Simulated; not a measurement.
Excited configurations of the francium ion Fr+: one electron is placed in a higher orbital outside [Hg] 6p5. The ground configuration is [Rn]. All-electron calculation, scalar-relativistic Kohn-Sham, r2SCAN, spin-polarised, spherical densities, finite nucleus; open shells are filled with parallel spins first (spin-orbit coupling, left out, can overturn this in heavy ions); meta-GGA in the generalised Kohn-Sham scheme; Fermi nuclear charge, rms radius 5.6951 fm. Program: a radial shooting solver on a logarithmic mesh with Libxc functionals. Excitation = E - E(ground); binding = E(ion) - E, where the ion is the core of charge +2; n* = 2/sqrt(2 binding) in atomic units, and the quantum defect is n - n*.

outer orbital  excitation (eV)  binding (eV)     n*  eigenvalue (eV)  <r> (bohr)
5f                      18.196         4.000  3.689           -2.399       6.260
6d                      14.139         8.056  2.599           -5.463       3.786
7s                      12.503         9.693  2.370           -7.827       4.433
7p                      15.414         6.782  2.833           -5.395       5.839
7d                      18.072         4.124  3.633           -3.138       8.813
7f                      20.129         2.067  5.131           -1.587       17.36

The Delta-SCF ionisation energy is 22.196 eV (NIST Atomic Spectra Database: 22 eV, semi-empirical). Self-interaction in the functional shifts the binding energies and quantum defects, so they are the method's values and not measured ones. Open shells are spherical and high-spin; term and fine-structure splittings are not resolved. Spin-orbit splitting is averaged out at the scalar-relativistic level.

Cost: 8 timed runs behind this took 0.23 to 1.8 s of wall time each (median 0.29 s), on one thread (processor not recorded).
